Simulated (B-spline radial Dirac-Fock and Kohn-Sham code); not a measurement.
Level of theory: one-electron (LDA, Dirac) transition rates at Dirac-Fock energies; an atomic code on a B-spline grid. Free neutral atoms.

Q: Order these holes by natural width, smallest first.
A. Zr M4 (3d3/2)
B. Cs M4 (3d3/2)
C. La L3 (2p3/2)
D. Ru L2 (2p1/2)
E. Po L3 (2p3/2)

A: A (0.0863 eV), B (0.672 eV), D (2.03 eV), C (3.13 eV), E (6.44 eV).

Values without a named source are computed, but for edge energies of neutral atoms, which are taken from tables.
